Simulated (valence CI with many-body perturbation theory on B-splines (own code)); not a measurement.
# E1 line list for Fr LXXXIII

Level of theory: configuration interaction combined with many-body perturbation theory (CI+MBPT): three valence electrons over a frozen Dirac-Fock core [He], a basis of 11 s, 11 p, 9 d, 7 f, 5 g, 2 h, 1 i functions for each j, with the one-electron correlation potential Σ1 (screened to all orders), the two-electron term Σ2, the three-electron term Σ3, Breit, model QED; selected single and double excitations, second order for the rest (own B-spline code, finite nucleus).

No measured spectrum was set against this ion. As an estimate, large intervals hold to a few tenths of a per cent, small ones and those within an open d or f shell to about a per cent.

Lines 51 to 100 of 295 in falling wavelength, among levels below 20894 eV, chosen from the strongest by gf and those to the six lowest levels. Wavelengths and rates use the calculated energies. Electric multipoles are in the length gauge, E1 and E2 with the static RPA response of the core. Weak lines are less certain than strong ones. Lines between different terms over intervals too small for the method are left out, as are lines whose strength nearly cancels. The highest levels of a list are the least certain.

Levels are named by their leading jj configuration (3d3/2^4 stands for four electrons in 3d with j = 3/2), which in mixed levels can hold well under half, so a name can repeat and another be missing. Letters in brackets count levels of one name in rising energy.

| λ vac (nm) | Upper | Lower | A (s⁻¹) | log gf | Branch % |
| --- | --- | --- | --- | --- | --- |
| 1.214 | (2s 2p3/2 3p3/2) J=7/2 | (2s 2p3/2 3s) J=5/2 | 7.39e+12 | 0.12 | 44.4 |
| 1.211 | (2s 2p3/2 3p3/2) J=5/2 [a] | (2s 2p3/2 3s) J=3/2 [a] | 3.20e+12 | -0.38 | 0.5 |
| 1.209 | (2p1/2 2p3/2 3p3/2) J=3/2 [b] | (2p1/2 2p3/2 3s) J=3/2 [b] | 2.12e+12 | -0.73 | 0.2 |
| 1.204 | (2s 2p3/2 3p3/2) J=1/2 [a] | (2s 2p3/2 3s) J=3/2 [a] | 6.45e+12 | -0.55 | 0.6 |
| 1.202 | (2p1/2^2 3p3/2) J=3/2 | (2p1/2^2 3s) J=1/2 | 6.97e+12 | -0.22 | 0.8 |
| 1.201 | (2p1/2 2p3/2 3p3/2) J=5/2 [b] | (2p1/2 2p3/2 3s) J=3/2 [b] | 3.29e+12 | -0.37 | 0.3 |
| 1.199 | (2s 2p1/2 3p3/2) J=5/2 | (2s 2p1/2 3s) J=3/2 | 6.68e+12 | -0.06 | 1.5 |
| 1.198 | (2s 2p3/2 3p3/2) J=3/2 [b] | (2s 2p3/2 3s) J=3/2 [b] | 3.47e+12 | -0.53 | 0.7 |
| 1.197 | (2s 2p1/2 3p3/2) J=3/2 [a] | (2s 2p1/2 3s) J=1/2 [a] | 7.13e+12 | -0.21 | 2.3 |
| 1.196 | (2s^2 3p3/2) J=3/2 | (2s^2 3s) J=1/2 | 7.76e+12 | -0.18 | 24.2 |
| 1.192 | (2p1/2 2p3/2 3p3/2) J=3/2 [b] | (2p1/2 2p3/2 3s) J=1/2 | 2.48e+12 | -0.68 | 0.3 |
| 1.189 | (2p1/2 2p3/2 3p3/2) J=5/2 [b] | (2p1/2 2p3/2 3s) J=5/2 | 3.48e+12 | -0.35 | 0.3 |
| 1.186 | (2s 2p3/2 3p3/2) J=3/2 [b] | (2s 2p3/2 3s) J=1/2 | 4.45e+12 | -0.42 | 0.9 |
| 1.186 | (2s 2p1/2 3p3/2) J=3/2 [b] | (2s 2p1/2 3s) J=3/2 | 3.62e+12 | -0.52 | 0.5 |
| 1.180 | (2s 2p3/2 3p3/2) J=1/2 [b] | (2s 2p3/2 3s) J=1/2 | 6.44e+12 | -0.57 | 7.2 |
| 1.177 | (2p1/2 2p3/2 3p3/2) J=3/2 [b] | (2p1/2 2p3/2 3s) J=3/2 [a] | 2.70e+12 | -0.65 | 0.3 |
| 1.171 | (2s 2p3/2 3p3/2) J=5/2 [a] | (2s 2p3/2 3s) J=5/2 | 4.44e+12 | -0.26 | 0.7 |
| 1.163 | (2p1/2 2p3/2 3p3/2) J=1/2 [b] | (2p1/2 2p3/2 3s) J=3/2 [b] | 6.40e+12 | -0.59 | 0.8 |
| 0.4505 | (2s^2 2p3/2) J=3/2 | (2s 2p1/2^2) J=1/2 | 2.61e+11 | -2.50 | 66.3 |
| 0.3673 | (2s 2p1/2 2p3/2) J=3/2 [a] | (2s^2 2p1/2) J=1/2 | 6.17e+11 | -2.30 | 80.6 |
| 0.3654 | (2s 2p3/2^2) J=5/2 | (2s^2 2p3/2) J=3/2 | 1.47e+13 | -0.75 | 97.7 |
| 0.3618 | (2p1/2 2p3/2^2) J=3/2 | (2s 2p1/2 2p3/2) J=1/2 | 3.77e+13 | -0.53 | 39.2 |
| 0.3596 | (2p1/2 2p3/2^2) J=5/2 | (2s 2p1/2 2p3/2) J=3/2 [b] | 4.65e+13 | -0.27 | 50.0 |
| 0.3587 | (2p1/2 2p3/2 3p3/2) J=3/2 [a] | (2s 2p1/2 3p3/2) J=3/2 [b] | 2.35e+13 | -0.74 | 2.2 |
| 0.3587 | (2p1/2 2p3/2 3d5/2) J=3/2 [a] | (2s 2p1/2 3d5/2) J=3/2 | 2.42e+13 | -0.73 | 1.0 |
| 0.3586 | (2p1/2 2p3/2 3d5/2) J=5/2 [a] | (2s 2p1/2 3d5/2) J=5/2 [b] | 1.91e+13 | -0.65 | 0.7 |
| 0.3581 | (2p3/2^3) J=3/2 | (2s 2p3/2^2) J=3/2 | 9.47e+13 | -0.14 | 65.7 |
| 0.3580 | (2p1/2 2p3/2 3s) J=3/2 [b] | (2s 2p1/2 3s) J=1/2 [b] | 3.55e+13 | -0.56 | 4.7 |
| 0.3580 | (2p3/2^3) J=3/2 | (2s 2p3/2^2) J=1/2 | 2.26e+13 | -0.76 | 15.7 |
| 0.3580 | (2p1/2 2p3/2 3d3/2) J=5/2 [a] | (2s 2p1/2 3d3/2) J=5/2 | 2.44e+13 | -0.55 | 5.3 |
| 0.3579 | (2p1/2 2p3/2 3d5/2) J=9/2 | (2s 2p1/2 3d5/2) J=7/2 | 4.02e+13 | -0.11 | 54.4 |
| 0.3578 | (2p1/2 2p3/2 3p3/2) J=7/2 | (2s 2p1/2 3p3/2) J=5/2 | 4.39e+13 | -0.17 | 3.9 |
| 0.3566 | (2p1/2 2p3/2 3d5/2) J=5/2 [b] | (2s 2p1/2 3d5/2) J=3/2 | 1.83e+13 | -0.68 | 0.4 |
| 0.3566 | (2s 2p3/2 3d5/2) J=7/2 [b] | (2s^2 3d5/2) J=5/2 | 5.36e+13 | -0.09 | 6.1 |
| 0.3564 | (2s 2p3/2 3p3/2) J=5/2 [b] | (2s^2 3p3/2) J=3/2 | 6.06e+13 | -0.16 | 10.5 |
| 0.3564 | (2p1/2 2p3/2 3d3/2) J=5/2 [b] | (2s 2p1/2 3d3/2) J=3/2 [b] | 3.94e+13 | -0.35 | 0.9 |
| 0.3563 | (2p1/2 2p3/2 3d3/2) J=7/2 | (2s 2p1/2 3d3/2) J=5/2 | 4.04e+13 | -0.21 | 21.5 |
| 0.3562 | (2p1/2 2p3/2 3p1/2) J=5/2 | (2s 2p1/2 3p1/2) J=3/2 | 4.58e+13 | -0.28 | 2.8 |
| 0.3562 | (2p1/2 2p3/2 3p3/2) J=3/2 [b] | (2s 2p1/2 3p3/2) J=1/2 | 2.21e+13 | -0.77 | 2.5 |
| 0.3561 | (2p1/2 2p3/2 3d5/2) J=7/2 [a] | (2s 2p1/2 3d5/2) J=5/2 [a] | 3.36e+13 | -0.29 | 24.0 |
| 0.3560 | (2p1/2 2p3/2 3p1/2) J=3/2 [b] | (2s 2p1/2 3p1/2) J=1/2 [b] | 4.57e+13 | -0.46 | 2.9 |
| 0.3559 | (2p1/2 2p3/2 3p3/2) J=5/2 [a] | (2s 2p1/2 3p3/2) J=3/2 [a] | 3.23e+13 | -0.43 | 3.8 |
| 0.3559 | (2p1/2 2p3/2 3d5/2) J=7/2 [b] | (2s 2p1/2 3d5/2) J=5/2 [b] | 2.08e+13 | -0.50 | 0.4 |
| 0.3558 | (2p1/2 2p3/2 3d3/2) J=3/2 [b] | (2s 2p1/2 3d3/2) J=3/2 [b] | 2.30e+13 | -0.76 | 0.5 |
| 0.3555 | (2s 2p3/2 3d3/2) J=3/2 [b] | (2s^2 3d3/2) J=3/2 | 6.21e+13 | -0.33 | 1.7 |
| 0.3551 | (2p1/2 2p3/2 3p3/2) J=5/2 [b] | (2s 2p1/2 3p3/2) J=3/2 [b] | 2.17e+13 | -0.61 | 1.8 |
| 0.3550 | (2s 2p3/2 3d3/2) J=5/2 [b] | (2s^2 3d3/2) J=3/2 | 5.56e+13 | -0.20 | 1.7 |
| 0.3549 | (2s 2p3/2 3p1/2) J=1/2 | (2s^2 3p1/2) J=1/2 | 6.40e+13 | -0.62 | 6.1 |
| 0.3548 | (2p1/2 2p3/2 3s) J=5/2 | (2s 2p1/2 3s) J=3/2 | 4.52e+13 | -0.29 | 10.6 |
| 0.3548 | (2s 2p3/2 3s) J=1/2 | (2s^2 3s) J=1/2 | 6.40e+13 | -0.62 | 7.2 |

(1) How does gf follow from A for the line at 0.3563 nm?

## Answers

(1) gf = 1.4992 × (2J+1)_upper × A / σ², with σ = 28065616 cm⁻¹ and 2J+1 = 8: gf = 0.616.

The calculation behind this took 78 s (wall time) on one thread of Intel Xeon 6975P-C (Granite Rapids). The host was shared with other jobs.
